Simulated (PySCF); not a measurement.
**Shieldings and the share of exact exchange**

Molecule: SMILES CO[SiH2][GeH3], CH8GeOSi.

Geometry (Å), atoms numbered from 1 in this order:
```xyz
12

C     2.360    0.280    0.272
O     0.966    0.413    0.256
Si   -0.069   -0.827   -0.162
Ge   -2.269    0.061   -0.083
H     2.763    0.023   -0.725
H     2.695   -0.496    0.986
H     2.803    1.239    0.581
H     0.250   -1.331   -1.539
H     0.080   -1.982    0.783
H    -3.285   -1.030   -0.475
H    -2.416    1.235   -1.068
H    -2.616    0.560    1.331
```

GIAO shieldings (ppm, equivalent atoms averaged) in PySCF 2.14 on the PBE0-D3(BJ)/def2-SVP geometry, basis pcSseg-2, gas phase, non-relativistic:

| functional | exact exchange (%) | σ(C1) | σ(O2) | σ(Si3) | σ(Ge4) |
| --- | --- | --- | --- | --- | --- |
| BLYP | 0 | 114.9 | 315.2 | 326.3 | 1603.6 |
| BP86 | 0 | 119.3 | 321.8 | 335.1 | 1624.9 |
| PBE | 0 | 119.5 | 321.7 | 336.3 | 1637.2 |
| B3LYP | 20 | 120.8 | 326.3 | 341.1 | 1642.5 |
| PBE0 | 25 | 126.3 | 334.2 | 354.9 | 1682.7 |
| mPW1PW91 | 25 | 125.7 | 333.5 | 353.9 | 1673.6 |
| HF | 100 | 139.5 | 355.1 | 404.3 | 1785.1 |

(1) Fit each shielding as a line in the percentage of exact exchange.

(2) What does the line predict for BHandHLYP (50 %), and what does the run give?

Answers

(1) σ(C1) = 118.4 + 0.22 x (rms 2.0 ppm); σ(O2) = 321.0 + 0.36 x (rms 3.2 ppm); σ(Si3) = 332.8 + 0.72 x (rms 4.2 ppm); σ(Ge4) = 1624.4 + 1.64 x (rms 13.0 ppm). The functionals also differ in their semilocal parts, which the line can't hold; Hartree–Fock has no correlation at all.

(2) σ(C1): 129.4 predicted, 128.4 computed; σ(O2): 339.0 predicted, 339.1 computed; σ(Si3): 368.8 predicted, 363.4 computed; σ(Ge4): 1706.4 predicted, 1698.0 computed ppm.

Timing: 8 timed runs behind this (inputs of 12 atoms) needed 23 to 49 s of wall time each (median 41 s), on one thread of Arm Neoverse V1. For example: HF/pcSseg-2 NMR shielding, 23 s; B3LYP/pcSseg-2 NMR shielding, 36 s; mPW1PW91/pcSseg-2 NMR shielding, 41 s; PBE0/pcSseg-2 NMR shielding, 41 s; BLYP/pcSseg-2 NMR shielding, 49 s; PBE/pcSseg-2 NMR shielding, 49 s. The times give a sense of scale, and aren't a controlled comparison. The hosts were shared, so the times are rough.
